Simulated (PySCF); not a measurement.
HAt: frontier orbitals

MN15 at R = 1.697 Å; H x2c-TZVPPall, At x2c-TZVPPall; spin-free X2C with a Gaussian nucleus (PySCF 2.14). State: singlet, closed shell. Only the outer orbitals are listed, counted within each symmetry.

| orbital | occ. | ε (eV) | on H (%) | main shells (%) |
| --- | --- | --- | --- | --- |
| 14σ | 2 | -22.44 | 7 | 93 At s |
| 15σ | 2 | -11.68 | 40 | 55 At p, 40 H s |
| 9π | 2 | -8.12 | 1 | 99 At p |
| 9π | 2 | -8.12 | 1 | 99 At p |
| 16σ | 0 | -0.45 | 54 | 54 H s, 42 At p |
| 17σ | 0 | 5.26 | 71 | 74 H s, 31 At d |
| 10π | 0 | 6.70 | 6 | 93 At d |

**Question.** Which are the highest filled and the lowest empty level, where do they sit, and how wide is the gap?

**Answer.** Highest filled 9π at -8.12 eV (in %: 99 At p); lowest empty 16σ at -0.45 eV (in %: 54 H s, 42 At p); the gap at MN15 is 7.67 eV.

```json
{
  "bond order (Mayer)": "1.04",
  "⟨S²⟩": "0.000",
  "charge on H (Mulliken, basis-dependent)": "0.05",
  "charge on H (Löwdin, basis-dependent)": "-0.18",
  "dipole moment (positive dipole means H(−)At(+))": "-0.08 D"
}
```

These are scalar-relativistic numbers at best; spin–orbit coupling would shift them, the dissociation energy most.
